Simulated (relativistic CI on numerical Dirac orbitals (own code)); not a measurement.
Calculated at this level of theory: Dirac-Coulomb-Breit CI, separate exchange-only KLI orbitals for each configuration, model QED, unscaled Slater integrals (own radial code, finite nucleus).

The strongest absorption lines from the ground level of an ion, among the configurations computed and to levels below about 33900 eV (vacuum wavelength in nm, gf): 0.03717 (0.061), 0.03816 (0.061), 0.03911 (1.2e-05), 0.04677 (0.18), 0.05026 (0.00039), 0.05075 (0.27), 0.16752 (0.49), 3.5262 (0.0063).

(1) Which ion is it?
A. Ds¹⁰⁶⁺
B. No⁹⁶⁺
C. Rn⁸²⁺
D. No⁹⁸⁺

Answers

(1) D. No⁹⁸⁺ has 4 electrons and the ground level 2s2 1S_0; the strongest line goes to 2s 2p 1P°_1. The pattern of lines fixes the number of electrons, and along that sequence the line energies rise steadily with the charge (about as its square where n changes within one kind of shell, about linearly where n is kept but much faster in heavy ions where fine structure, which grows about as Z⁴, sets the gap, and irregularly where shells cross), which fixes Z. Configurations outside the model, such as inner-shell arrays, can give stronger lines. At this charge energies of transitions that change n are usually good to better than 1 %, and those within a shell (Δn = 0) to a few per cent.

LS names give the leading component of a level, which can be under half, so a name can repeat, a term be missing and a line seem to break the LS rules.

Cost: the run behind this took 1.6 s (wall time) on one thread (processor not recorded).
